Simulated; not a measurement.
```yaml
crystal:
  periodic: [false, false, false]
  atoms:
    - {symbol: Ge, position_ang: [2.276152, -0.713105, 0.098756]}
    - {symbol: Ge, position_ang: [-1.476832, 0.954377, -2.097065]}
    - {symbol: Ge, position_ang: [0.800722, 1.196156, -1.040049]}
    - {symbol: Ge, position_ang: [-1.241198, -0.925659, 1.341605]}
    - {symbol: Te, position_ang: [-1.319822, 1.742834, 0.541199]}
    - {symbol: Te, position_ang: [-0.236590, -1.414398, -1.281989]}
    - {symbol: Te, position_ang: [1.197558, -0.840194, 2.437543]}
basis:
  gaussian: {orbitals: def2-TZVP}
magnetization: {spin_polarized: true, initial_magnetization: 2}
hamiltonian: {xc: pbe0, dispersion: d4}
scf: {omitted_lower_state_checks: [starts]}
output: {orbitals: {seedname: orbitals}}
```

```sh
$ dft run in.yaml --threads 4 --pin off --events-out ev --progress --plain --max-ram 4787MiB
```

(1) Does this run fit into the memory that it is given?

Results:

(1) No. It has 342 basis functions, and the program plans for 7 GiB where 5 GiB are given.

The PBE0-D4/def2-TZVP single point behind this (7 atoms in its input) lasted 9.6 s of wall time on 4 threads of Intel Xeon at 2.5 GHz. The host was shared, so the time is rough. The program was a development build.
